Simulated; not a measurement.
Effect of the nuclear size on the hassium ion Hs+, [Rn] 5f14 6d5 7s2. Calculated with a radial shooting solver on a logarithmic mesh with Libxc functionals: Dirac Kohn-Sham, LDA (Slater exchange, Perdew-Wang correlation), spin-unpolarised, spherical densities, finite nucleus; open shells fill j = l - 1/2 first; Fermi nuclear charge, rms radius 5.97 fm. The rms radius is varied about that value; shifts are against it.

rms radius (fm)  total energy shift (eV)  density at nucleus (e/bohr^3)  1s1/2 shift (meV)  2s1/2 shift (meV)  6s1/2 shift (meV)  6p1/2 shift (meV)  7s1/2 shift (meV)  6d5/2 shift (meV)  7p1/2 (empty) shift (meV)
5.3282                              -357                      2.693e+07            -130000             -26300               -114              -9.23              -12.2               5.61                       1.07
5.4654                              -281                      2.636e+07            -102000             -20700              -90.0              -7.27              -9.59               4.41                      0.841
5.9666                                 0                      2.448e+07              0.000              0.000              0.000              0.000              0.000              0.000                      0.000
6.1695                               115                       2.38e+07              41800               8460               36.8               2.99               3.92              -1.80                     -0.342
7.3688                               806                      2.049e+07             293000              59300                257               21.2               27.4              -12.6                      -2.38

Slopes of the eigenvalues against <r^2> in GHz/fm^2, as finite differences over the two radii next to the reference (eigenvalue slopes, not the field-shift constants of lines): 1s1/2 4250000, 2s1/2 861000, 6s1/2 3740, 6p1/2 303, 7s1/2 399, 6d5/2 -183, 7p1/2 (empty) -34.9.

Cost: 5 timed runs behind this took 0.17 s of wall time each, on one thread (processor not recorded).
